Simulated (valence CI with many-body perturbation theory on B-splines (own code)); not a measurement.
# Isoelectronic trend, 6 electrons, Mt103+ to Og112+

Computed by valence CI with perturbative core correlation (CI+MBPT): four valence electrons over a frozen Dirac-Fock core [He], a basis of 11 s, 11 p, 9 d, 7 f, 5 g, 2 h, 1 i functions for each j, with the one-electron correlation potential Σ1, the two-electron term Σ2, the three-electron term Σ3, Breit, model QED; selected CI, second order for the rest (own B-spline code, finite nucleus). Basis and details of the method differ along the sequence, and some ions are missing.

Excitation energies in eV above the lowest level of each ion. Labels name the leading LS component, so a column can jump where levels mix; a blank means that no level of the computed list carries the label, and where several do, the lowest of them is shown. The ionisation energies from NIST are mostly theoretical or semi-empirical. By estimate, excited configurations hold to about 0.1 % in light ions and 0.5 % in heavy ones, terms of the ground configuration to 0.5 to 2 %, and small fine-structure intervals to 10 cm⁻¹ or more; near the neutral end and where shells cross, configurations can be misplaced by 0.1 to 0.6 eV.

| Ion | Lowest level | IE (eV) | IE, NIST (eV) | 2s 2p3 3P°_2 | 2s 2p3 1P°_1 | 2s 2p3 5S°_2 | 2s 2p3 3P°_0 | 2s 2p3 3P°_1 | 2p4 3P_2 | 2s2 2p 3s 3P°_0 |
| --- | --- | --- | --- | --- | --- | --- | --- | --- | --- | --- |
| Mt103+ | 2s2 2p2 3P_0 | 48549 | 48500 ± 500 | 10190 | 10340 | 19800 | 19990 | 20030 | 20610 | 28130 |
| Ds104+ | 2s2 2p2 3P_0 | 49822 | 49800 ± 600 | 10690 | 10850 | 20800 | 20990 | 21040 | 21610 | 28900 |
| Rg105+ | 2s2 2p2 3P_0 | 51129 |  | 11210 | 11380 | 21860 | 22050 | 22100 | 22670 | 29700 |
| Cn106+ | 2s2 2p2 3P_0 | 52471 |  | 11760 | 11930 | 22970 | 23170 | 23210 | 23780 | 30520 |
| Fl108+ | 2s2 2p2 3P_0 | 55273 |  | 12950 | 13120 | 25360 | 25570 | 25600 | 26160 | 32240 |
| Mc109+ | 2s2 2p2 3P_0 | 56737 |  | 13580 | 13760 | 26650 | 26860 | 26900 | 27440 | 33140 |
| Lv110+ | 2s2 2p2 3P_0 | 58244 |  | 14250 | 14430 | 28010 | 28220 | 28260 | 28780 | 34080 |
| Ts111+ | 2s2 2p2 3P_0 | 59798 |  | 14950 | 15130 | 29440 | 29650 | 29690 | 30190 | 35040 |
| Og112+ | 2s2 2p2 3P_0 | 61402 |  | 15690 | 15870 | 30950 | 31160 | 31200 | 31670 | 36050 |

(1) Does the computed ground configuration or its J change in this range?

Shares of the ionisation energy in eV, for some of the ions:

```tsv
Ion	Σ1	Σ2	Σ3	Breit	QED
Mt103+	1.20	0.231	-0.493	-184	-19.7
Rg105+	1.30	0.272	-0.546	-201	-22.9
Fl108+	1.45	0.350	-0.641	-229	-28.7
Lv110+	1.58	0.414	-0.720	-250	-33.3
Og112+	1.73	0.492	-0.811	-274	-38.5
```

## Answers

(1) No, it stays 2s2 2p2 with J = 0; its leading component is 67 % 3P at the start and 67 % 3P at the end, where the leading jj configuration holds 100 %.

Run times: 9 timed runs behind this took 2.4 to 5.7 min of wall time each (median 2.8 min), on one thread of various Arm Neoverse and Intel Xeon processors. The hosts were shared with other jobs.
